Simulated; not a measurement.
Values are calculated unless marked as measured or tabulated.
Coulomb parameter of the 6d shell of neutral meitnerium in the model configuration [Rn] 5f14 6d8 7s1, as a second difference U = [E(n + 0.5) + E(n - 0.5) - 2 E(n)] / (0.5)^2 with all orbitals relaxed. "Bare": the charge of the atom changes with n. "Screened": the 7s shell takes up the change at fixed total charge, which measures U(6d,6d) + U(7s,7s) - 2 U(6d,7s). Code: a radial shooting solver on a logarithmic mesh with Libxc functionals. Model: scalar-relativistic Kohn-Sham, r2SCAN, spin-unpolarised, spherical densities, finite nucleus; meta-GGA in the generalised Kohn-Sham scheme; Fermi nuclear charge, rms radius 6.02 fm (estimated from 0.836 A^(1/3) + 0.57 fm).

[
 {"case": "start", "configuration": "[Rn] 5f14 6d8 7s1", "E - E(n) (eV)": "0.000"},
 {"case": "bare +0.5", "configuration": "[Rn] 5f14 6d8.5 7s1", "E - E(n) (eV)": "-1.572"},
 {"case": "bare -0.5", "configuration": "[Rn] 5f14 6d7.5 7s1", "E - E(n) (eV)": "3.644"},
 {"case": "screened +0.5", "configuration": "[Rn] 5f14 6d8.5 7s0.5", "E - E(n) (eV)": "1.307"},
 {"case": "screened -0.5", "configuration": "[Rn] 5f14 6d7.5 7s1.5", "E - E(n) (eV)": "-1.248"}
]

U(bare) = 8.290 eV, U(screened by 7s) = 0.237 eV, against the Slater integral F0(6d,6d) = 12.270 eV with frozen orbitals. The step up makes a negative ion, whose loosely bound charge lowers the bare value.

Timing: 5 timed runs behind this took 0.17 to 0.22 s of wall time each (median 0.19 s), on one thread (processor not recorded).
